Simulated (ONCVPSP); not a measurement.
**What one change does to a pseudopotential (thorium (Th), ONCV)**

ONCVPSP 4.0.1 input, shortened (lines: element, Z, core and valence counts, functional; n l f; lmax; l rc ep ncon nbas qcut; lloc lpopt rc5 dvloc0; l nproj debl; icmod fcfact rcfact), PBE, fully relativistic:

```
  Th 90.00   13    3        4      upf
    1    0    2.00
    2    0    2.00
    2    1    6.00
    3    0    2.00
    3    1    6.00
    3    2   10.00
    4    0    2.00
    4    1    6.00
    4    2   10.00
    4    3   14.00
    5    0    2.00
    5    1    6.00
    5    2   10.00
    6    0    2.00
    6    1    6.00
    6    2    2.00
    3
    0    2.00    0.00    3    7    4.60
    1    2.00    0.00    4    7    3.60
    2    3.45    0.00    5    9    4.10
    3    3.20    0.12    4    8    3.80
    4    3    1.85    0.00
    0    2    2.60
    1    2    2.10
    2    2    2.70
    3    2    3.50
    0    0.00    0.00
```

Open shells are filled in proportion to 2j + 1.

In the f channel the program set the typed energies aside and used -0.594, 2.906 Ha (j = l + 1/2; the other j can differ).

Change: d: qcut 5.3.

Cutoffs: the cutoffs (Ha) at which the residual kinetic energy of the hardest occupied pseudo-wave falls to 1 and 0.1 mHa per electron; they do not see the model core or the augmentation charge, which bear on the density cutoff. Errors are all-electron minus pseudo energies relative to the spin-unpolarised reference configuration.

What does the change do?

The potential gets neither clearly harder nor softer (31 Ha and 38 Ha → 31 Ha and 38 Ha); of the 4 tests that both files solve, the error grows in 1 and shrinks in 1 by more than 15 % and 0.3 meV (median size 2.0 → 0.8 meV); the range in which the d3/2 phases agree widens (upper end 0.4 → 3.0); neither file shows a bound ghost.

```tsv
quantity	base	changed
cutoff, loose	31 Ha	31 Ha
cutoff, tight	38 Ha	38 Ha
loose cutoff by channel	s 9.4 Ha, p 31 Ha, d 4.8 Ha	s 9.4 Ha, p 31 Ha, d 4.6 Ha
bound ghosts	none	none
GHOST(+) flags under 300 eV	s at 91.9 eV	s at 91.9 eV
error for 6s2 6p6 6d2 7s2, meV [ΔE -19.07 eV]	-0.4	-0.8
error for 6s2 6p6 6d2 7s1, meV [ΔE -12.18 eV]	+1.0	+0.9
error for 6s2 6p6 6d1, meV [ΔE 18.77 eV]	-2.9	-0.6
error for 6s2 6p6 6d1 7s2, meV [ΔE -12.88 eV]	-14	-13
s: phases at 2.03 bohr within 0.05 rad from the reference energy up to (Ha; the scan ends near 5)	1.8	1.8
p3/2: phases at 2.03 bohr within 0.05 rad from the reference energy up to (Ha; the scan ends near 5)	2.9	2.9
p1/2: phases at 2.03 bohr within 0.05 rad from the reference energy up to (Ha; the scan ends near 5)	2.6	2.6
d5/2: phases at 3.49 bohr within 0.05 rad from the reference energy up to (Ha; the scan ends near 5)	0.5	0.5
d3/2: phases at 3.49 bohr within 0.05 rad from the reference energy up to (Ha; the scan ends near 5)	0.4	3.0
f7/2: phases at 3.25 bohr within 0.05 rad from the reference energy up to (Ha; the scan ends near 5)	-0.6	-0.6
f5/2: phases at 3.25 bohr within 0.05 rad from the reference energy up to (Ha; the scan ends near 5)	-0.6	-0.6
```

Of two timed runs behind this, the shorter took 7.8 s of wall time and the longer 7.9 s, on one thread (processor not recorded).
